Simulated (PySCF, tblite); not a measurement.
Isomers of C4H6N2O. Method: GFN2-xTB as coded in tblite; computed harmonic values from a numerical Hessian at the method's own geometry, unscaled. This tight-binding method is rough: wavenumbers can miss measured ones by several per cent, in bad cases by 10 to 20. One conformer each.

Electronic energies: PBE0/pcSseg-1 single points on the GFN2-xTB geometries (PySCF, gas phase).

| SMILES | electronic energy, lowest = 0 (kJ/mol) |
| --- | --- |
| COc1cnc[nH]1 | 17.9 |
| CCc1ncno1 | 56.7 |
| [H]/N=C(\C=C)C(N)=O | 4.7 |
| Cc1nnc(C)o1 | 0.0 |
| CCc1nnco1 | 35.7 |

Q: How do GFN2-xTB zero-point energies change the relative energies?

A: 
```tsv
SMILES	ZPE (kJ/mol)	of it from modes above 1550 cm⁻¹	electronic (kJ/mol)	with ZPE, lowest = 0 (kJ/mol)	lowest mode (cm⁻¹)	rings
Cc1nnc(C)o1	261.2	128.1	0.0	0.9	64	1
[H]/N=C(\C=C)C(N)=O	255.6	147.7	4.7	0.0	22	0
COc1cnc[nH]1	263.8	121.9	17.9	21.4	88	1
CCc1nnco1	264.9	119.1	35.7	40.3	24	1
CCc1ncno1	265.3	119.2	56.7	61.7	23	1
```

The zero-point energies span 9.7 kJ/mol, from `[H]/N=C(\C=C)C(N)=O` to `CCc1ncno1`. With it `[H]/N=C(\C=C)C(N)=O` becomes the lowest.

Q: And how do the electronic energies of GFN2-xTB itself compare?

A: `Cc1nnc(C)o1` 0.0; `[H]/N=C(\C=C)C(N)=O` 160.3; `COc1cnc[nH]1` 8.4; `CCc1nnco1` 30.6; `CCc1ncno1` 74.7 kJ/mol, lowest = 0. Against the energies above, taken from the same isomer `Cc1nnc(C)o1`, the largest difference is 155.6 kJ/mol.

Wall time of the runs with 13 atoms in the input, where recorded: PBE0/pcSseg-1 NMR shielding in PySCF (5 runs), 16 to 53 s each. They ran on one thread of various Arm Neoverse and Intel Xeon processors (where recorded). Each time covers all that its run computed. Some hosts were shared with other jobs, which can slow a run.
